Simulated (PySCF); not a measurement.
## Atomic charges by several schemes

Cu(NCMe)(SeMe), C3H6CuNSe (singlet state).
Structure used (PBE0-D3(BJ)/def2-SVP), in Å, numbered top down from 1:
```
atom  x, y, z in Å
Cu1    0.2814   -0.6353   -0.9045
N2     0.2797   -0.6504    0.9665
C3     0.2820   -0.6739    2.1220
C4     0.2827   -0.7039    3.5687
H5     0.5205   -1.7183    3.9205
H6    -0.7085   -0.4187    3.9504
H7     1.0334   -0.0024    3.9606
Se8    0.3095   -0.6852   -3.1555
C9    -0.4352    1.0978   -3.5249
H10   -1.4447    1.2065   -3.1059
H11   -0.4976    1.2086   -4.6166
H12    0.2123    1.8924   -3.1304
```

Density: PBE0/pcSseg-1 (pcSseg-2 on Cu) (PySCF); schemes: Mulliken, IAO, Hirshfeld and ESP-fitted. Geometry: PBE0-D3(BJ)/def2-SVP; no solvent, vibrations or thermal averaging. The calculation is non-relativistic, for selenium too.

**Question.** Which atoms carry the highest charge in the Mulliken, IAO, Hirshfeld and ESP-fitted schemes?

**Answer.** The schemes don't all agree: Mulliken Cu1 (+0.296); IAO Cu1 (+0.514); Hirshfeld Cu1 (+0.170); ESP-fitted C3 (+0.402).

**Question.** Do the Mulliken, IAO, Hirshfeld and ESP-fitted schemes agree on where the charge is lowest?

**Answer.** The schemes don't all agree: Mulliken N2 (-0.445); IAO C9 (-0.523); Hirshfeld Se8 (-0.293); ESP-fitted C4 (-0.522).

**Question.** At which atom do the 4 schemes differ most?

**Answer.** At C4: from -0.522 (ESP-fitted) to -0.062 e (Hirshfeld), 0.460 e apart.

**Question.** Tabulate the Mulliken, IAO, Hirshfeld and ESP-fitted charges.

**Answer.** In e:

```csv
atom,environment,Mulliken,IAO,Hirshfeld,ESP-fitted
Cu1,copper bonded to N and Se,+0.296,+0.514,+0.170,+0.268
N2,nitrogen bonded to C and Cu,-0.445,-0.289,-0.155,-0.327
C3,carbon bonded to C and N,+0.211,+0.215,+0.150,+0.402
C4,carbon bonded to C and 3 H,-0.240,-0.454,-0.062,-0.522
H5,hydrogen on C4,+0.187,+0.201,+0.087,+0.208
H6,hydrogen on C4,+0.186,+0.200,+0.087,+0.209
H7,hydrogen on C4,+0.186,+0.200,+0.087,+0.208
Se8,selenium bonded to C and Cu,-0.418,-0.493,-0.293,-0.476
C9,carbon bonded to Se and 3 H,-0.357,-0.523,-0.156,-0.354
H10,hydrogen on C9,+0.129,+0.140,+0.026,+0.106
H11,hydrogen on C9,+0.135,+0.148,+0.033,+0.171
H12,hydrogen on C9,+0.129,+0.141,+0.026,+0.108
```

Mean size of the charges over all atoms: IAO 0.293 e, ESP-fitted 0.280 e, Mulliken 0.243 e, Hirshfeld 0.111 e. Each set sums to the total charge, 0, to within 0.001 e. The IAO scheme projects the occupied orbitals on a minimal set of polarised atomic orbitals and counts the electrons in each atom's part of it. The ESP scheme is a least-squares fit of atom-centred charges to the potential on four shells outside the van der Waals surface, with the total charge fixed.

**Question.** Sum the charges by element, for elements with more than one atom.

**Answer.** 
| element | atoms | Mulliken | IAO | Hirshfeld | ESP-fitted |
| --- | --- | --- | --- | --- | --- |
| C | 3 | -0.386 | -0.762 | -0.068 | -0.475 |
| H | 6 | +0.953 | +1.030 | +0.346 | +1.010 |

**Question.** How closely do the schemes follow one another over all atoms?

**Answer.** Correlation coefficient and root-mean-square difference: Mulliken with IAO 0.95, 0.112 e; Mulliken with Hirshfeld 0.95, 0.145 e; IAO with ESP-fitted 0.95, 0.105 e; Mulliken with ESP-fitted 0.94, 0.107 e; IAO with Hirshfeld 0.92, 0.213 e; Hirshfeld with ESP-fitted 0.91, 0.197 e.

The PBE0/pcSseg-1 Cu:pcSseg-2 NMR shielding run behind this (12 atoms in its input) took 58 s on one thread of Intel Xeon Platinum 8375C, with a peak memory of 1.1 GiB. The host was shared with other jobs, which can slow a run.
